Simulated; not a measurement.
**Reading a saddle point**

A first-order saddle point of C2H9NSi, closed shell, PBE0-D4/def2-TZVP, with one imaginary mode of 964i cm⁻¹:

Si1  (0.655, 0.722, 1.147)
N2  (0.042, -0.233, -0.285)
C3  (-0.785, -1.413, -0.235)
C4  (0.104, 0.542, -1.338)
H5  (0.325, 1.968, -0.040)
H6  (-0.577, 1.262, 1.788)
H7  (2.002, 1.347, 1.375)
H8  (0.889, -0.544, 1.974)
H9  (-1.067, -1.612, 0.799)
H10  (-0.258, -2.291, -0.618)
H11  (-1.687, -1.262, -0.838)
H12  (0.986, 1.106, -1.589)
H13  (-0.628, 0.407, -2.140)
(Å)

Computed with an electronic-structure code (basis: def2-TZVPP and def2-QZVPP); correlated methods freeze the cores. Extrapolation: Hartree–Fock as exp(−7.88 √X), correlation as X^−2.97.

Question: Which contacts change along the imaginary mode, and what lies on either side? (A judgement: the text doesn't fix the answer.)

Answer: By the calculation: The step is C₂H₉NSi (CN(C)[SiH3]) → C₂H₅N (C=NC) + SiH₄, with the molecules in contact on both sides. Shortening one way: Si1–H5; lengthening the same way: Si1–N2, C4–H5.
| pair | one side (Å) | saddle (Å) | other side (Å) |
| --- | --- | --- | --- |
| Si1–H5 | 2.80 | 1.75 | 1.48 |
| Si1–N2 | 1.72 | 1.83 | 2.92 |
| C4–H5 | 1.09 | 1.94 | 3.13 |

Question: Which side is lower, and how far does the saddle lie above each? (Judge from chemistry; the value comes from the calculation.)

Answer: The calculation gives: The side with Si1–N2, C4–H5 short is lower by 1.450 eV; the saddle lies 3.617 eV above it and 2.167 eV above the other (CCSD(T) at an estimated basis limit (MP2 extrapolated from triple and quadruple zeta, plus CCSD(T) − MP2 in triple zeta); electronic energies).

The T1 diagnostic stays at or below 0.021.

For scale, one of the runs: CCSD(T)/def2-TZVPP, 261 basis functions, launched by `dft run in.yaml --threads 4 --pin off --events-out ev --progress --plain --max-ram 9574MiB`. Time: 2.4 min of wall clock on 4 CPU threads of an Arm Neoverse V1; the host was shared. Peak host memory: 6.2 GiB.
